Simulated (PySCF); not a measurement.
Precursor series Mo F-CH3. Isolated molecules, 0 K electronic values unless said otherwise. One relaxed conformer stands for each flexible species; it need not be the lowest.

Calculation: TPSSh-D3(BJ)/def2-TZVP // BP86-D3(BJ)/def2-SVP in PySCF 2.14.0. All candidates: neutral, multiplicity 1. 

The HOMO is -8.09 eV and the LUMO is -4.75 eV. The HOMO–LUMO gap comes out as 3.34 eV.

Problem. Identify which member has these values.
A. [Mo(F)3(CH3)3]
B. [Mo(F)4(CH3)2]
C. [Mo(F)(CH3)5]
D. [Mo(CH3)6]

Solution. B, [Mo(F)4(CH3)2]. The others give [Mo(F)(CH3)5]: -6.79 eV, -3.02 eV, 3.77 eV; [Mo(F)3(CH3)3]: -7.82 eV, -3.96 eV, 3.86 eV; [Mo(CH3)6]: -6.36 eV, -2.60 eV, 3.76 eV
